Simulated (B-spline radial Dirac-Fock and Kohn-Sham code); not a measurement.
**Electron momentum distribution of Db³⁺: Compton profiles**

System: the Db³⁺ ion in the configuration [Rn] 5f14 6d2 (predicted ground configuration).

Input of the calculation (task.json; shells as n, l, electrons):

```json
{"items": [{
  "Z": 105,
  "q": 3,
  "cfg": [[1, 0, 2], [2, 0, 2], [2, 1, 6], [3, 0, 2], [3, 1, 6], [3, 2, 10], [4, 0, 2], [4, 1, 6], [4, 2, 10], [4, 3, 14], [5, 0, 2], [5, 1, 6], [5, 2, 10], [5, 3, 14], [6, 0, 2], [6, 1, 6], [6, 2, 2]],
  "A": 268,
  "rrms": 5.9599,
  "do": ["scatter"],
  "s": [0.0, 0.05, 0.1, 0.15, 0.2, 0.25, 0.3, 0.35, 0.4, 0.45, 0.5, 0.6, 0.7, 0.8, 0.9, 1.0, 1.1, 1.2, 1.4, 1.6, 1.8, 2.0, 2.5, 3.0, 3.5, 4.0, 5.0, 6.0],
  "pz": [0, 0.1, 0.14, 0.2, 0.29, 0.41, 0.58, 0.82, 1.2, 1.7, 2.4, 3.3, 4.7, 6.7, 9.6, 14.0, 19.0, 27.0, 39.0, 55.0, 79.0],
  "hv_scatter": [1000, 5000, 17479.3, 30000, 50000, 100000, 200000, 500000]
}]}
```

Run with: `python xray_run.py task.json out`

Model: the impulse approximation on relativistic Hartree-Fock (Dirac-Fock) wave functions, averaged over the configuration. Program: a radial B-spline solver. pz is in atomic units of momentum; subshell profiles are per electron, for a selection of subshells; open shells are spread over both j values by their weights.

```
  pz  J total   J 3d3/2   J 4p1/2   J 4p3/2   J 6d5/2
   0    9.559    0.0205    0.0573    0.0654     0.364
 0.2    9.525    0.0205    0.0573    0.0654     0.364
0.29    9.483    0.0205    0.0573    0.0654     0.363
0.41    9.397    0.0205    0.0573    0.0654     0.362
0.58    9.198    0.0205    0.0573    0.0654     0.352
0.82    8.741    0.0205    0.0573    0.0654     0.312
 1.2    7.740    0.0205    0.0572    0.0653     0.199
 1.7    6.537    0.0205    0.0570    0.0649    0.0733
 2.4    5.505    0.0205    0.0563    0.0636    0.0132
 3.3    4.478    0.0205    0.0543    0.0600   0.00570
 4.7    3.029    0.0205    0.0479    0.0494   0.00414
 6.7    1.978    0.0204    0.0332    0.0291  0.000907
 9.6    1.340    0.0199    0.0136   0.00956  0.000440
  14   0.7516    0.0178   0.00442   0.00517  0.000175
  19   0.4281    0.0135   0.00399   0.00376  4.04e-05
  27   0.2041   0.00672   0.00149  0.000783  3.25e-05
  39  0.08469   0.00181  0.000257  0.000362  1.11e-05
  55  0.03407  0.000309  0.000218  0.000227  1.76e-06
  79  0.01280  3.14e-05  0.000104  5.82e-05    < 1e-6
```

J(0) = 9.559. The 6p3/2 subshell gives the largest part, 14 %.

Mean momentum ⟨p⟩ by subshell (a.u.): 1s1/2 148, 2s1/2 52.3, 2p1/2 67.0, 2p3/2 48.4, 3s1/2 25.1, 3p1/2 29.8, 3p3/2 24.2, 3d3/2 29.1, 3d5/2 27.6, 4s1/2 13.5, 4p1/2 15.2, 4p3/2 13.0, 4d3/2 14.7, 4d5/2 14.1, 4f5/2 15.7, 4f7/2 15.5, 5s1/2 7.10, 5p1/2 7.69, 5p3/2 6.60, 5d3/2 6.86, 5d5/2 6.56, 5f5/2 5.84, 5f7/2 5.67, 6s1/2 3.08, 6p1/2 3.16, 6p3/2 2.52, 6d3/2 2.04, 6d5/2 1.92.
